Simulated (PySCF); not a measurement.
# Structure revision by computed shifts

A compound C3H8N2Si gives the data below (simulated from a calculation) and was assigned the structure `CN(C)[SiH2]C#N`.

¹³C{¹H} NMR (computed): δ 125.7 (C), 15.1 (CH3), 8.5 (CH).

¹H NMR (500 MHz, computed): δ 4.92 (m, 1H), 4.80 (m, 1H), 1.93 (m, 1H), 1.40 (d, 3H), 0.16 (br s, 2H).

All values are calculated (PySCF): shieldings: GIAO PBE0/pcSseg-1, structure optimised with GFN2-xTB. Non-relativistic, no solvent model, one conformer, fast rotation and ring inversion assumed for equivalent nuclei.

Scale: TMS for ¹H (σref 31.72) and ¹³C (σref 186.93) (reference shieldings calculated alike).

Q: Compare with the shifts computed for the proposed structure, pairing carbons in order of shift.

A: Atoms are numbered as in `[CH3:1][N:2]([CH3:3])[SiH2:4][C:5]#[N:6]`. Hydrogens are named by the atom that carries them.

```csv
atom,computed for proposal,given list,difference
C5,124.5,125.7,-1.2
C1,41.9,15.1,+26.8
C3,41.9,8.5,+33.4
```

The rms difference is 24.7 ppm and the largest +33.4 ppm at C3 (methyl carbon bonded to N). The proposal also would give 2 carbon signals, not 3. The carbon types in order of shift don't match either: C, CH3, CH3 for the proposal against C, CH3, CH in the data. The proposal doesn't fit.

Q: Which isomer fits?

A: `C[C@@H](C#N)[SiH2]N`.

1. Carbon types of the structure: 1 × C, 1 × CH, 1 × CH3, leaving 4 H on heteroatoms.
2. δC 125.7: nitrile carbon; C≡N carbons fall here, among the sp2 signals but without a proton.
3. δC 15.1: methyl carbon; a saturated carbon with 1 carbon neighbour and no heteroatom attached.
4. δC 8.5: sp3 CH bonded to Si, α to a nitrile; an electropositive neighbour leaves it electron-rich and shielded.
5. δH 0.16: hydrogen on a nitrogen bonded to Si; exchangeable; this is the value without hydrogen bonding to other molecules.

Other isomers checked: [SiH3]N1CCC=N1 (rms 25.6 ppm); [SiH3][C@H]1C=NNC1 (rms 26.7 ppm).

The shifts were computed for this structure.

The OH or NH signal is concentration- and solvent-dependent in practice; the value given is the gas-phase one. Shifts are as computed. Against solution values, carbons near 30 ppm lie about +3 ppm off and those near 130 ppm about +5 ppm. Of 1309 compounds with measured shifts, 239 miss one by over three times the rms of a fit or turn the order of signals round; such compounds aren't used in these exercises. Multiplicities follow the n + 1 count of equivalent neighbours, as no J values were calculated; m marks all less simple cases, F and P coupling included.

Time and hardware: 4 timed runs behind this (PBE0/pcSseg-1 NMR shielding; inputs of 14 atoms) needed 14 to 38 s of wall time each, on one thread of Arm Neoverse N1 (where recorded). Some hosts were shared, so the times are rough.
